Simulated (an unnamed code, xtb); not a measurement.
One start, two levels: Al(Me)2 (intended: SMILES [CH3][Al][CH3]), torsions set: C2-Al1-C6-H7 = 60 deg, C6-Al1-C2-H3 = 180 deg.

```xyz
9

Al     0.2452     0.8824     0.0734
C     -0.6004     0.3356    -1.6787
H     -0.6907     1.1594    -2.3946
H     -1.6126    -0.0599    -1.5330
H     -0.0261    -0.4521    -2.1815
C      0.6112    -0.2908     1.6772
H      1.2831    -1.1274     1.4496
H     -0.2988    -0.7302     2.1039
H      1.0892     0.2829     2.4838
```
Charge 0, spin multiplicity 2.

With GFN2-xTB as run in xtb the first stationary point (minimum) lies 0.03 kcal/mol below the start; the intended bonds are there; point group C2v.

### Question
What does PBE0/def2-TZVP, unrestricted (unnamed code) give from the same start?

### Answer
The same connectivity: the first stationary point (minimum) lies 1.83 kcal/mol below the start; the intended bonds are there; point group C2v.
Distances (Å): Al1–C2 1.971, Al1–C6 1.971, C2–H3 1.091, C2–H4 1.096, C2–H5 1.096, C6–H7 1.096, C6–H8 1.097, C6–H9 1.091; angles (°): C2–Al1–C6 117.8, Al1–C2–H3 114.1, Al1–C2–H4 109.6, Al1–C2–H5 109.6, H3–C2–H4 108.1, H3–C2–H5 108.1, H4–C2–H5 107.0, Al1–C6–H7 109.6, Al1–C6–H8 109.6, Al1–C6–H9 114.1, H7–C6–H8 107.0, H7–C6–H9 108.1, H8–C6–H9 108.1. GFN2-xTB: This xTB method has no spin polarisation; the multiplicity only sets the occupations.
PBE0: <S²> = 0.75. Bonds are judged by distance (1.2 times the sum of covalent radii, 1.32 for bridging hydrogen, 1.5 where pieces are held stiffly; atoms across a flat four-ring of two O, N, S or halogen bridges, and doubly bridged s-block atoms, are not joined).
